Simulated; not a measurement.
Reactions of C$_{2}$H$_{8}$SSi$_{2}$, SMILES `[SiH3][SiH2]CC=S`.

Gas-phase electronic energies from the program, PBE0-D4/def2-TZVP geometries. CCSD(T)/CBS adds triple-zeta CCSD(T) − MP2 to the extrapolated MP2 energy (def2 sets, frozen cores). This one scheme is used for every species. Functionals use def2-TZVPP. def2 core potentials past Kr. For As, Ge, Mg, Se, Sn, Te outer-core shells are correlated without core-valence functions, which leaves a few kJ/mol of doubt a bond. Scalar relativity is left out up to krypton. One conformer a species, not always the lowest.

| reaction | r2SCAN-D4 (kJ/mol) | PBE-D4 (kJ/mol) | CCSD(T)/CBS(def2) (kJ/mol) |
| --- | --- | --- | --- |
| `[SiH3][SiH2]CC=S` + `[OH][Mg][F]` → `[F][Mg][O][SiH3]` + `[SiH3]CC=S` | -110 | -89 | -117 |
| `[SiH3][SiH2]CC=S` + `O[BH][AlH2]` → `[AlH2][BH]O[SiH3]` + `[SiH3]CC=S` | -69 | -50 | -76 |
| `[SiH3][SiH2]CC=S` + `[OH][AlH2]` → `[AlH2][O]C[SiH2][SiH3]` + `C=S` | 112 | 108 | 108 |
| `[SiH3][SiH2]CC=S` + H₂Te → `[SiH3][SiH2]C[TeH]` + `C=S` | 34 | 31 | 15 |
| `[SiH3][SiH2]CC=S` + `[OH][SnH3]` → `[SiH3][SiH2][O][SnH3]` + `CC=S` | -92 | -79 | -98 |
| `[SiH3][SiH2]CC=S` + `C[AsH]C` → `C[As](C)[SiH3]` + `[SiH3]CC=S` | -20 | -17 | -23 |
| `[SiH3][SiH2]CC=S` + `CBO` → `CBO[SiH2][SiH3]` + `CC=S` | -64 | -53 | -68 |
| `[SiH3][SiH2]CC=S` + `BN[SiH2]Cl` → `BN([SiH2][SiH3])[SiH2]Cl` + `CC=S` | -29 | -25 | -36 |
| `[SiH3][SiH2]CC=S` + H₂ → `CC=S` + `[SiH3][SiH3]` | -14 | -11 | -16 |
| `[SiH3][SiH2]CC=S` + `[GeH3][SeH]` → `[SiH3][Se][GeH3]` + `[SiH3]CC=S` | -58 | -49 | -64 |

Largest T1 diagnostic: 0.016, for `C=S`.

Wall-clock times of runs on species here (2 to 15 atoms): PBE-D4/def2-TZVPP single point (24 runs), 0.1 to 4.9 s each on 2 to 4 threads, plus one NVIDIA H100 GPU for one of the runs; PBE0-D4/def2-TZVP vibrational analysis (19 runs), 0.15 s to 4.1 min each on 2 to 4 threads. They ran on various AMD EPYC, Arm Neoverse and Intel Xeon processors (where recorded). Some hosts and some GPUs were shared, and the program was a development build.
